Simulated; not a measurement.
Charge is removed step by step from the 6p (averaged over the sub-levels emptied) level of neutral uranium, starting from [Rn] 5f3 6d1 7s2. Method: Dirac Kohn-Sham, BLYP, spin-unpolarised, spherical densities, point nucleus; open shells are shared between the two j in proportion to 2j + 1; computed with a radial shooting solver on a logarithmic mesh with Libxc functionals.

| removed (e) | E - E(0) (eV) | eigenvalue (eV) | E minus straight line (eV) |
|---|---|---|---|
| 0 | 0.000 | -23.776 | 0.000 |
| 0.25 | 6.203 | -25.873 | -0.838 |
| 0.5 | 12.947 | -28.097 | -1.135 |
| 0.75 | 20.260 | -30.420 | -0.863 |
| 1 | 28.164 | -32.829 | 0.000 |

Removing the whole electron costs 28.164 eV by Delta-SCF, against 23.776 eV from minus the eigenvalue at the starting occupation. Slater's transition state (half an electron removed) gives 28.097 eV. Integrating minus the eigenvalue over the occupation (Janak's theorem) gives 28.164 eV. The mean slope of the eigenvalue, de/dn, is 9.05 eV per electron.

Timing: 5 timed runs behind this took 0.25 to 0.26 s of wall time each (median 0.26 s), on one thread (processor not recorded).
